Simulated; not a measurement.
Consider the redistribution: `N=[C]([AlH2])[SiH3]` + `C=[C]([GeH3])[TeH]` → `C=[C]([AlH2])[GeH3]` + `N=C([SiH3])[TeH]`.

Calculated with an electronic-structure code (gas phase, PBE0-D4/def2-TZVP geometries, no zero-point term in ΔE). CBS: MP2 limit from def2 TZ/QZ plus the TZ coupled-cluster correction, frozen cores. Functionals use def2-TZVPP. def2 core potentials past Kr. For Ge, Te outer-core shells are correlated without core-valence functions, which leaves a few kJ/mol of doubt a bond. Scalar relativity is left out up to krypton. Each species was taken in one conformer, which may not be the lowest.

`N=[C]([AlH2])[SiH3]`:

Z-matrix (Å, degrees):
```
Si
C 1 1.891
H 1 1.490 2 108.5
H 1 1.484 2 112.0 3 -122.0
H 1 1.490 2 108.4 3 116.1
Al 2 1.989 1 125.5 3 -57.8
N 2 1.285 1 116.6 3 122.2
H 6 1.586 2 124.8 1 0.0
H 6 1.590 2 111.8 1 -180.0
H 7 1.028 2 111.9 1 180.0
```

`C=[C]([GeH3])[TeH]`:

Cartesian coordinates in Å:
```
C 0.166 -0.267 1.694
C -0.101 -0.417 0.399
Ge 0.409 0.922 -0.916
Te -0.981 -2.200 -0.295
H -0.109 -1.001 2.447
H 0.682 0.618 2.057
H 1.458 0.339 -1.875
H 0.982 2.141 -0.172
H -0.830 1.333 -1.728
H -1.673 -1.467 -1.612
```

`C=[C]([AlH2])[GeH3]`:

Cartesian coordinates in Å:
```
C -0.165 1.334 0.827
C 0.088 0.193 0.171
Al 1.842 -0.595 0.446
Ge -1.297 -0.552 -0.972
H -1.113 1.871 0.755
H 0.572 1.800 1.483
H 2.833 0.173 1.421
H 2.261 -1.946 -0.273
H -2.546 0.351 -0.929
H -1.677 -1.970 -0.504
H -0.796 -0.659 -2.425
```

`N=C([SiH3])[TeH]`:

Z-matrix (Å, degrees):
```
Si
C 1 1.892
H 1 1.484 2 109.6
H 1 1.488 2 107.2 3 -120.0
H 1 1.484 2 109.6 3 120.1
Te 2 2.131 1 117.0 3 -60.0
N 2 1.264 1 126.8 3 120.0
H 6 1.660 2 92.6 1 0.0
H 7 1.022 2 111.8 1 -0.0
```

| level | ΔE (kJ/mol) |
| --- | --- |
| PBE0-D4 | -39.8 |
| ωB97X-V | -35.9 |
| ωB97M-V | -36.1 |
| B2PLYP | -38.1 |
| HF/def2-TZVPP | -37.5 |
| MP2/def2-QZVPP | -36.5 |
| SCS-MP2/def2-QZVPP | -34.7 |
| CCSD/CBS(def2) | -34.7 |

Problem. What does CCSD(T)/CBS give? (Best estimate.)

Solution. The program gave: -35.0 kJ/mol. The listed levels differ from it by -4.8, -0.9, -1.1, -3.1, -2.5, -1.5, 0.3, 0.3 kJ/mol.

Largest T1 diagnostic among the species: 0.013.

CCSD(T)/CBS has its own doubt, a few kJ/mol and more with outer-core shells, so smaller differences from it don't rank the levels.

Wall-clock times of runs on species here (9 to 11 atoms): PBE0-D4/def2-TZVPP single point (4 runs), 2.8 to 4 s each on 2 to 4 threads; wB97X-V/def2-TZVPP single point (4 runs), 7.5 to 11 s each on 2 to 4 threads; wB97M-V/def2-TZVPP single point (4 runs), 11 to 16 s each on 2 to 4 threads; MP2/def2-QZVPP single point (4 runs), 21 to 29 s each on 2 to 4 threads; CCSD(T)/def2-TZVPP single point (4 runs), 73 s to 5.1 min each on 2 to 4 threads; PBE0-D4/def2-TZVP vibrational analysis, 2.3 min on 2 threads. They ran on Arm Neoverse V1 or Arm Neoverse V2. The hosts were shared, so the times are rough. The program was a development build.
